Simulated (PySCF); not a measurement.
Highest occupied level (eV) of eight compounds of closed-shell metals: PBE beside r2SCAN, computed with PySCF for isolated molecules in the bases named; differences from unrounded values. The eight are the first of their class met in an unordered collection, after screening for sound electronic states; none was chosen by its value. Each molecule has one DFT geometry for both levels.

```tsv
molecule	basis	r2SCAN	PBE	difference
Al(Me)(OH)2(PH3) (CH8AlO2P), SMILES P.[CH3][Al]([OH])[OH] (of its parts, which are bonded in the computed structure), neutral, multiplicity 1	def2-TZVP	-6.42	-6.15	0.27
Ga(F)2(vinyl) (C2H3F2Ga), SMILES [Ga]([F])([F])[CH]=C	def2-TZVP	-7.97	-7.74	0.23
Al(F)(OMe)(NH2) (CH5AlFNO), SMILES C[O][Al]([NH2])[F]	def2-TZVP	-6.39	-6.09	0.30
Al(AsH2)(Me)2 (C₂H₈AlAs), SMILES [CH3][Al]([CH3])[AsH2]	def2-TZVP	-5.97	-5.72	0.25
C2H8AlNS, SMILES C[N]([AlH][SH])C	def2-TZVP	-5.45	-5.23	0.22
Ga(OH)2(PH2) (GaH₄O₂P), SMILES [OH][Ga]([OH])[PH2]	def2-TZVP	-6.94	-6.70	0.25
Al(All)(H)(Me) (C₄H₉Al), SMILES C=C[CH2][AlH][CH3]	def2-TZVP	-5.87	-5.69	0.18
Al(Cl)(Br)(NH2) (AlBrClH2N), SMILES [NH2][Al]([Cl])[Br]	def2-TZVP	-6.88	-6.57	0.31
```

PBE lies below r2SCAN in 0 and above it in 8 of the eight; the mean signed difference is 0.25 and the largest 0.31 eV.
